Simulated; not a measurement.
Ionisation ladder of francium, from Fr XXIII to Fr XLIV. Each ion is in the ground configuration listed by NIST, and IE = E(next ion) - E(this ion). Calculated with a radial shooting solver on a logarithmic mesh with Libxc functionals: scalar-relativistic Kohn-Sham, exchange-only LDA, spin-polarised, spherical densities, point nucleus; open shells are filled with parallel spins first (spin-orbit coupling, left out, can overturn this in heavy ions).

species              configuration  E (hartree)  IE, Delta-SCF (eV)  -e(HOMO) (eV)     HOMO  IE, NIST (eV)    kind  error (eV)
Fr XXIII    [Kr] 4d10 4f14 5s2 5p3  -24052.3798              614.85         600.65    5p up            620  theory        -5.2
Fr XXIV     [Kr] 4d10 4f14 5s2 5p2  -24029.7847              644.11         629.91    5p up            690  theory       -45.9
Fr XXV      [Kr] 4d10 4f14 5s2 5p1  -24006.1142              673.25         659.18    5p up            720  theory       -46.8
Fr XXVI         [Kr] 4d10 4f14 5s2  -23981.3729              797.67         782.51       5s            810  theory       -12.3
Fr XXVII        [Kr] 4d10 4f14 5s1  -23952.0590              832.46         817.14    5s up            850  theory       -17.5
Fr XXVIII           [Kr] 4d10 4f14  -23921.4667              961.38         934.21       4f            910  theory       +51.4
Fr XXIX             [Kr] 4d10 4f13  -23886.1366              1016.9         989.22  4f down            980  theory       +36.9
Fr XXX              [Kr] 4d10 4f12  -23848.7656              1073.5         1045.3  4f down           1040  theory       +33.5
Fr XXXI             [Kr] 4d10 4f11  -23809.3146              1131.2         1102.5  4f down           1110  theory       +21.2
Fr XXXII            [Kr] 4d10 4f10  -23767.7455              1189.8         1160.6  4f down           1180  theory        +9.8
Fr XXXIII            [Kr] 4d10 4f9  -23724.0212              1249.4         1219.8  4f down           1250  theory        -0.6
Fr XXXIV             [Kr] 4d10 4f8  -23678.1053              1310.0         1279.9  4f down           1320  theory       -10.0
Fr XXXV              [Kr] 4d10 4f7  -23629.9627              1387.1         1356.0    4f up           1380  theory        +7.1
Fr XXXVI             [Kr] 4d10 4f6  -23578.9892              1450.6         1419.1    4f up           1460  theory        -9.4
Fr XXXVII            [Kr] 4d10 4f5  -23525.6808              1515.1         1483.1    4f up           1530  theory       -14.9
Fr XXXVIII           [Kr] 4d10 4f4  -23470.0015              1580.6         1548.1    4f up           1600  theory       -19.4
Fr XXXIX             [Kr] 4d10 4f3  -23411.9159              1647.0         1614.1    4f up           1670  theory       -23.0
Fr XL                [Kr] 4d10 4f2  -23351.3895              1714.3         1681.0    4f up           1740  theory       -25.7
Fr XLI               [Kr] 4d10 4f1  -23288.3885              1782.6         1748.8    4f up           1810  theory       -27.4
Fr XLII                  [Kr] 4d10  -23222.8801              2134.0         2103.4       4d           2119  theory       +15.0
Fr XLIII                  [Kr] 4d9  -23144.4562              2198.5         2167.7  4d down           2182  theory       +16.5
Fr XLIV                   [Kr] 4d8  -23063.6611              2263.5         2232.5  4d down           2247  theory       +16.5

Reference values: NIST Atomic Spectra Database (exp. = measured, semi-emp. = semi-empirical, theory = theoretical value adopted there). The ionisation energy per charge of the ion left behind rises most, in proportion, at Fr XLII ([Kr] 4d10), from 43.477 to 50.810 eV. Open shells are spherical and high-spin; term and fine-structure splittings are not resolved. Spin-orbit splitting is averaged out at the scalar-relativistic level.

Cost: 23 timed runs behind this needed 0.2 to 0.3 s of wall time each (median 0.23 s), on one thread (processor not recorded).
